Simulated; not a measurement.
Reaction (ligand exchange at a B–C bond): `BC(C)CC` + `OC(F)Cl` → `BOC(F)Cl` + `CCCC`

Gas-phase electronic energies from the program, PBE0-D4/def2-TZVP geometries. CBS: MP2 limit from def2 TZ/QZ plus the TZ coupled-cluster correction, frozen cores. DFT in def2-TZVPP. Each species was taken in one conformer, which may not be the lowest.

```csv
species,BHLYP energy (Eh)
`BC(C)CC`,-183.82333
`OC(F)Cl`,-674.58539
`BOC(F)Cl`,-700.05608
`CCCC`,-158.40648
```

Problem. Work out ΔE.

Solution. ΔE = (-700.05608) + (-158.40648) − (-183.82333) − (-674.58539) = -0.05384 Eh = -33.8 kcal/mol. CCSD(T)/CBS gives -31.4 kcal/mol.

Largest T1 diagnostic among the species: 0.013.

Leaving LDA and LC-ωPBE aside and taking each functional with its dispersion term where it has one, the values, not all of them listed here, spread over 3.8 kcal/mol, from CAM-B3LYP-D4 to revPBE-D4. At CCSD(T), def2-SVP lies −3.7 kcal/mol from the extrapolated value and def2-TZVPP −0.5 kcal/mol. In def2-TZVPP, CCSD(T) changes the Hartree–Fock value by +2.7 kcal/mol (the triples alone add +0.3 kcal/mol) and MP2 changes it by +3.1 kcal/mol.

Wall times of runs on species here (6 to 16 atoms): revPBE-D4/def2-TZVPP single point (4 runs), 1.2 to 2.9 s each; PBE0-D4/def2-TZVP vibrational analysis (4 runs), 47 s to 3.4 min each. They ran on 2 to 4 threads of various AMD EPYC and Arm Neoverse processors (where recorded). Some hosts were shared with other jobs. The program was a development build.
